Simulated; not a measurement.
Reading a saddle point

A first-order saddle point of CH$_{6}$ClGa, singlet, PBE0-D4/def2-TZVP, with one imaginary mode of 793i cm⁻¹:

Ga1  (-0.965, -0.053, -0.638)
Cl2  (-0.976, -1.550, 1.403)
H3  (-0.894, -1.042, -1.839)
H4  (-2.017, 1.047, -0.315)
H5  (0.046, -0.625, 0.890)
C6  (0.933, 0.416, 0.118)
H7  (1.739, -0.317, 0.061)
H8  (1.108, 1.117, -0.710)
H9  (1.025, 1.008, 1.031)
(Å)

Computed with an electronic-structure code (basis: def2-TZVPP and def2-QZVPP); correlated methods freeze the cores. Filled d shells of the heavier atoms are correlated. The def2 sets are not built for correlating such inner shells, so the correlated values are less sure here. Extrapolation: Hartree–Fock as exp(−7.88 √X), correlation as X^−2.97.

(1) Which contacts change along the imaginary mode, and what lies on either side? (Judge from chemistry; the calculation decides.)

(2) Which side is lower, and how far does the saddle lie above each? (Judge from chemistry; the value comes from the calculation.)

The T1 diagnostic stays at or below 0.012.

Results:

(1) Computed: The step is GaH₂Cl ([Cl][GaH2]) + CH₄ → CH₅Ga ([CH3][GaH2]) + HCl, with the molecules in contact on both sides. Shortening one way: Ga1–C6, Cl2–H5; lengthening the same way: Ga1–Cl2, H5–C6.
```json
{"pair": "Ga1–C6", "one side (Å)": "3.08", "saddle (Å)": "2.10", "other side (Å)": "1.98"}
{"pair": "Cl2–H5", "one side (Å)": "3.07", "saddle (Å)": "1.47", "other side (Å)": "1.28"}
{"pair": "Ga1–Cl2", "one side (Å)": "2.16", "saddle (Å)": "2.53", "other side (Å)": "2.80"}
{"pair": "H5–C6", "one side (Å)": "1.09", "saddle (Å)": "1.57", "other side (Å)": "2.96"}
```

(2) The calculation gives: The side with Ga1–Cl2, H5–C6 short is lower by 32.27 kcal/mol; the saddle lies 43.52 kcal/mol above it and 11.25 kcal/mol above the other (CCSD(T) at an estimated basis limit (MP2 extrapolated from triple and quadruple zeta, plus CCSD(T) − MP2 in triple zeta); electronic energies).

Labels in which every atom is bracketed show which atoms are joined, not bond orders.

For scale, one of the runs: CCSD(T)/def2-TZVPP, 205 basis functions (an equivalent command: `dft run in.yaml --threads 4`). Hardware: 4 CPU threads, shared host. Wall time 110 s; peak host memory 2.5 GiB.
